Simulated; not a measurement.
`C[CH2][Zn][F]` + HCl → `C[CH2][Zn][Cl]` + H–F at 700 K and 1 bar (ligand exchange at a Zn–F bond).

Gas-phase electronic energies from the program, PBE0-D4/def2-TZVP geometries. CBS: MP2 limit from def2 TZ/QZ plus the TZ coupled-cluster correction, frozen cores. This one scheme is used for every species. Scalar relativity is left out up to krypton. Each species was taken in one conformer, which may not be the lowest.

```
         species  CCSD(T)/CBS energy (Eh)  H − E (kJ/mol)  S (J/(mol·K))
 `C[CH2][Zn][F]`              -1957.32060           238.1          415.4
             HCl               -460.38127            38.4          211.8
`C[CH2][Zn][Cl]`              -2317.32947           237.5          429.3
             H–F               -100.39570            45.2          198.5
```

H − E and S are ideal-gas, rigid-rotor, harmonic terms from PBE0-D4/def2-TZVP, for one conformer and one mirror image of each species. 1 Eh = 2625.50 kJ/mol, R = 8.31446 J/(mol·K).

Question: By hand: ΔE, ΔH, ΔS and ΔG.

Answer: ΔE = (-2317.32947) + (-100.39570) − (-1957.32060) − (-460.38127) = -0.02330 Eh = -61.2 kJ/mol. Δ(H − E) = 237.5 + 45.2 − 238.1 − 38.4 = 6.2, so ΔH = -55.0 kJ/mol. ΔS = 429.3 + 198.5 − 415.4 − 211.8 = 0.6 J/(mol·K). ΔG = -55.0 − 700 × (0.6)/1000 = -55.4 kJ/mol.

Question: By hand: the equilibrium constant, and the temperature at which ΔG would vanish if ΔH and ΔS stayed fixed.

Answer: log₁₀ K = −ΔG/(RT ln 10) = 4.1. ΔH and −TΔS have one sign here, so there is no such temperature.

The number of gas molecules stays the same, so ΔS is small and ΔH decides. A doubt of 5 kJ/mol in ΔE shifts log₁₀ K by 0.4 here. Other conformers and mirror images would add mixing entropy, several J/(mol·K) or more a flexible species. These are equilibria of isolated gas molecules and say nothing of rates. Largest T1 diagnostic: 0.015 (customary marks: 0.02 for closed shells, 0.045 for open ones).

ΔS is within the doubt of such terms, so its sign, and with it that verdict, could turn.

Wall-clock times of runs on species here (2 to 9 atoms): PBE0-D4/def2-TZVP relaxation (4 runs), 0.65 to 16 s each; PBE0-D4/def2-TZVP vibrational analysis (4 runs), 1.2 s to 1.7 min each. They ran on 2 to 4 threads of Arm Neoverse V1 or Arm Neoverse V2 (where recorded). Some hosts were shared with other jobs. The program was a development build.
